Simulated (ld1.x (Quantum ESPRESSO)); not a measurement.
**Pseudopotential generation for holmium: ultrasoft, PBE, scalar-relativistic.**

* Element: Ho (Z = 67)
* Generator: ld1.x (Quantum ESPRESSO) 7.5
* Type: ultrasoft
* Functional: PBE
* Relativity: scalar-relativistic
* Frozen core: [Kr] 4d10
* Valence charge: 21
* Reference configuration: 4f11 5s2 5p6 5d0 6s1 6p0 (charge +1)
* Partial waves: 5s (bound): rcut 1.65, rcutus 1.95 bohr; 6s (bound): rcut 1.65, rcutus 1.95 bohr; 5p (bound): rcut 2.25, rcutus 2.65 bohr; 6p (bound, empty): rcut 2.25, rcutus 2.65 bohr; 5d (bound, empty): rcut 2.25, rcutus 2.75 bohr; 5d channel at 1.35 Ry: rcut 2.25, rcutus 2.75 bohr; 4f (bound): rcut 0.80, rcutus 0.85 bohr; 4f channel at 0.6 Ry: rcut 0.80, rcutus 0.85 bohr
* Local potential: all-electron potential smoothed inside 1.75 bohr (lloc = -2)
* Core correction: none
* Augmentation charge: PSQ, inside the norm-conserving radii

All-electron outer shells of the reference configuration (PBE, scalar-relativistic, ld1.x):

```
shell  level (eV)  outermost node (bohr)  outermost maximum (bohr)
   4p     -309.48                   0.27                      0.51
   4d     -165.65                   0.25                      0.53
   5s      -56.95                   0.61                      1.14
   5p      -32.43                   0.66                      1.29
   4f       -9.65                      –                      0.53
   6s       -8.95                   1.54                      3.18
   5d       -6.77                   0.75                      2.00
   6p       -5.45                   1.86                      4.14
```

(1) Does this generation succeed?

## Answers

(1) No. ld1.x (Quantum ESPRESSO) 7.5 stopped with "compute_chi: n is too large": near the origin the numerical χ = (ε − T − V_loc)φ did not join its small-r series within 0.05 bohr.

Timing: the run behind this lasted 0.53 s of wall time on one thread (processor not recorded).
